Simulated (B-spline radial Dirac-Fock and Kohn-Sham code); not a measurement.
Total and shell-resolved photoionisation of Cm

System: the free curium atom in the configuration [Rn] 5f6 6d1 7s2 7p1 (not the ground configuration).

Model: a relativistic central-field model (Hartree-Slater potential of the initial state, Latter tail, multipole expansion of the photon field, Dirac-Fock thresholds). Program: an atomic code on a B-spline grid.

Computed thresholds (eV): K 128246.7, L1 24549.5, L2 23669.7, L3 18987.4, M1 6363.6, M2 5964.9, M3 4864.9, M4 4245.1, M5 4030.1, N1 1709.6, N2 1527.0, N3 1231.5, N4 942.3, N5 888.8, N6 506.3, N7 492.3, O1 407.3, O2 332.1, O3 259.5, O4 146.2, O5 135.2, O6 17.83, O7 16.38, P1 70.54, P2 45.48, P3 32.45, P4 7.80, P5 7.22, Q1 7.64, Q2 4.39, Q3 3.53.

```tsv
photon energy (eV)	total (b)	K (%)	L (%)	M (%)	N (%)	O (%)	P (%)	Q (%)
21.22	6.707e+06	–	–	–	–	13.2	76.2	10.6
40.81	1.284e+07	–	–	–	–	54.3	44.7	1.0
80	1.450e+07	–	–	–	–	87.8	12.0	0.2
462	766000	–	–	–	–	92.2	7.5	0.3
1000	3.075e+06	–	–	–	88.3	11.0	0.7	0.0
1253.6	2.198e+06	–	–	–	88.2	11.1	0.7	0.0
1486.9	1.579e+06	–	–	–	87.6	11.7	0.7	0.0
4720	407700	–	–	68.8	25.9	4.9	0.4	0.0
9930	82580	–	–	74.9	20.2	4.4	0.5	0.0
15000	28860	–	–	74.6	20.1	4.7	0.6	0.0
34300	12980	–	74.2	19.1	5.2	1.3	0.2	0.0
61600	2808	–	74.8	18.6	5.1	1.3	0.2	0.0
66800	2264	–	74.9	18.6	5.1	1.3	0.2	0.0
80000	1400	–	74.9	18.5	5.0	1.3	0.2	0.0
176000	714.8	76.3	17.8	4.4	1.2	0.3	0.1	0.0
188000	604.7	76.4	17.7	4.3	1.2	0.3	0.1	0.0
```

Question: With what power of the photon energy does the total fall between 176000 and 188000 eV?

Answer: As E^-2.54. The non-relativistic Born limit for an s electron far above threshold is E^-3.5; near threshold and at relativistic energies the fall is slower.
